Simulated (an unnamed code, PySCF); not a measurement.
In(H)2(F)(AsH3) (AsFH5In), SMILES [AsH3].[F][InH2] (of its parts, which are bonded in the computed structure), neutral, multiplicity 1. Atoms are numbered in the order given.

```xyz
8

In    -0.7810     0.0030     0.9421
H      0.0342    -0.7687     2.2489
H     -2.3376    -0.1095     0.2124
F      0.1240     1.7315     0.4480
As     1.0645    -0.3853    -1.3314
H      2.4196     0.1716    -0.9519
H      0.7428     0.6434    -2.3939
H      1.5781    -1.4629    -2.2810
```

Coordinates come from a B3LYP-D3(BJ)/def2-SVP optimisation. The structure was generated by enumeration; whether it is a known compound was not checked. The def2 effective core potentials stand for the cores of In; spin–orbit coupling is left out.

Two levels are set side by side: PBE-D3(BJ)/def2-SVP (unnamed code) and B3LYP-D3(BJ)/def2-SVP (unnamed code). Each level has its own optimised geometry; the coordinates shown are those of the second. Frequencies come from the Hessian of PySCF at each geometry. Differences are taken from unrounded values.

```
quantity                            B3LYP-D3(BJ)  PBE-D3(BJ)  PBE-D3(BJ) minus B3LYP-D3(BJ)
----------------------------------  ------------  ----------  -----------------------------
mean bond length (Å)                       1.852       1.856                          0.003
bond In1–F4 (Å)                            2.013       2.030                          0.017
bond In1–As5 (Å)                           2.954       2.914                         -0.040
bond In1–H2 (Å)                            1.723       1.730                          0.008
bond In1–H3 (Å)                            1.723       1.730                          0.008
bond As5–H6 (Å)                            1.513       1.523                          0.009
bond As5–H7 (Å)                            1.513       1.523                          0.009
bond As5–H8 (Å)                            1.525       1.538                          0.013
highest harmonic wavenumber (cm⁻¹)          2280        2234                            -46
mean harmonic wavenumber (cm⁻¹)              920         896                            -24
zero-point energy (kcal/mol)               23.66       23.04                          -0.62
```
